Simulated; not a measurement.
Reactions of CH₈Al₂SSi, SMILES `C[SiH2][AlH][S][AlH2]`.

Program: an electronic-structure code. Geometries: PBE0-D4/def2-TZVP. ΔE: electronic, gas phase. CCSD(T)/CBS adds triple-zeta CCSD(T) − MP2 to the extrapolated MP2 energy (def2 sets, frozen cores). This one scheme is used for every species, atoms too. For atomizations the MP2-based limit and the directly extrapolated one differ by several kJ/mol either way, and by 10 to 25 for some Ge, Se and Sn compounds, so smaller differences from it don't rank the levels. Functionals use def2-TZVPP. B3LYP here is the variant with VWN-RPA as its local correlation; programs differ in this. Open shells (•) are unrestricted, without spin–orbit coupling. Spin–orbit coupling would lower the free atoms: a little for Al, C, S, Si. def2 core potentials past Kr. Bonds to Ga, Ge, Zr are less sure, by a few kJ/mol each and by 10 to 20 or more in all where they break to atoms, as the def2 sets lack core-valence functions. Scalar relativity is left out up to krypton. Each species was taken in one conformer, which may not be the lowest. Close contacts that the SMILES don't draw, and that count in the energies: H···Al 2.01 Å in `[AlH2][S][AlH][SiH3]`.

| reaction | CCSD(T)/CBS(def2) (eV) |
| --- | --- |
| `C[SiH2][AlH][S][AlH2]` + `BNC=C` → `BN(C=C)[SiH2]C` + `[AlH2][S][AlH2]` | -0.35 |
| `C[SiH2][AlH][S][AlH2]` + `CCC(C)O` → `CC(C)C(C)O` + `[AlH2][S][AlH][SiH3]` | 0.28 |
| `C[SiH2][AlH][S][AlH2]` + SiH₄ → `[AlH2][S][AlH][SiH3]` + `C[SiH3]` | ? |
| `C[SiH2][AlH][S][AlH2]` → `[AlH2][S][AlH2]` + `C[SiH]` | 2.48 |
| `C[SiH2][AlH][S][AlH2]` + `C[O][Zr]([OH])([NH]C(C)C)[O]C` → `[AlH2][S][AlH][SiH3]` + `C[O][Zr]([OH])([NH]C(C)(C)C)[O]C` | 0.17 |
| `C[SiH2][AlH][S][AlH2]` + `[NH2][GeH]([F])[Cl]` → `C[NH][GeH]([F])[Cl]` + `[AlH2][S][AlH][SiH3]` | 0.75 |
| `C[SiH2][AlH][S][AlH2]` + H–F → `C[SiH2][AlH][F]` + `[AlH2][SH]` | -0.59 |
| `C[SiH2][AlH][S][AlH2]` + `OCO` → `C[SiH2]OCO` + `[AlH2][S][AlH2]` | ? |
| `C[SiH2][AlH][S][AlH2]` → 2 Al• + C• + 8 H• + S• + Si• | ? |
| `C[SiH2][AlH][S][AlH2]` + `[OH][GaH2]` → `C[SiH2][O][GaH2]` + `[AlH2][S][AlH2]` | -1.06 |

Q: Fill in the missing values. (An estimate is asked.)

A: Computed: `C[SiH2][AlH][S][AlH2]` + SiH₄ → `[AlH2][S][AlH][SiH3]` + `C[SiH3]`: -0.09 eV; `C[SiH2][AlH][S][AlH2]` + `OCO` → `C[SiH2]OCO` + `[AlH2][S][AlH2]`: -0.89 eV; `C[SiH2][AlH][S][AlH2]` → 2 Al• + C• + 8 H• + S• + Si•: +41.68 eV.

Largest T1 diagnostic: 0.018, for Al•.

Wall times of runs on species here (2 to 28 atoms): PBE0-D4/def2-TZVPP single point (21 runs), 0.15 to 12 s each on 2 to 10 threads, plus one NVIDIA H100 GPU for 3 of the runs; PBE0-D4/def2-TZVP relaxation (21 runs), 0.76 s to 4.1 min each on 2 to 10 threads, plus one NVIDIA H100 GPU for 4 of the runs; CCSD(T)/def2-TZVPP single point (21 runs), 0.25 s to 28 min each on 2 to 10 threads, plus one NVIDIA H100 GPU for 4 of the runs; PBE0-D4/def2-TZVP vibrational analysis (16 runs), 1.2 s to 5.8 min each on 2 to 4 threads, plus one NVIDIA H100 GPU for one of the runs. They ran on various AMD EPYC, Arm Neoverse and Intel Xeon processors (where recorded). Some hosts and some GPUs were shared, so the times are rough. The program was a development build.
